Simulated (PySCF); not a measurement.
Potential energy of PaSi along the bond

Set-up: basis Pa ANO-RCC-VDZP, Si ANO-RCC-VDZP; spin-free X2C with a Gaussian nucleus; PySCF 2.14. Energies in eV from Pa (5f2 6d1 7s2) + Si in their ground configurations at the same level. State: sextet, about 2.1 electrons in the 5f shell (Mulliken), real f orbitals that mix terms.

All columns are PBE. A positive dipole means Pa(−)Si(+).

| R (Å) | E (eV) | μ (D) | Mulliken charge on Pa (basis-dependent) | HOMO (eV) | LUMO (eV) | Mayer bond order | ⟨S²⟩ |
| --- | --- | --- | --- | --- | --- | --- | --- |
| 2.506 | -2.653 | -3.13 | 0.16 | -2.47 | -3.48 | 2.23 | 8.76 |
| 2.617 | -2.948 | -3.37 | 0.17 | -2.62 | -3.31 | 2.15 | 8.76 |
| 2.700 | -3.056 | -3.52 | 0.18 | -2.73 | -3.21 | 2.09 | 8.76 |
| 2.784 | -3.092 | -3.63 | 0.18 | -2.84 | -3.11 | 2.03 | 8.76 |
| 2.868 | -3.074 | -3.73 | 0.19 | -2.95 | -3.03 | 1.98 | 8.76 |
| 2.979 | -2.987 | -3.84 | 0.20 | -3.08 | -2.94 | 1.90 | 8.76 |
| 3.118 | -2.814 | -3.94 | 0.20 | -3.24 | -2.98 | 1.79 | 8.76 |

A fit through these points gives, at Re = 2.793 Å, μ = -3.64 D and dμ/dR = -1.25 D/Å; the reduced mass is 24.96 u.

Question: How strong is the fundamental in the double-harmonic approximation, I = 42.26·(dμ/dR)²/μred km/mol?

Answer: I = 42.26·(-1.25)²/24.96 = 2.65 km/mol at PBE.

Spin–orbit coupling is left out, which matters for elements this heavy, above all for dissociation energies. Counting both spins, an empty level lies below a filled one in this solution, because spin and occupation are held. With d or f electrons several states lie close, and the lowest PBE0 determinant need not be the measured ground state.
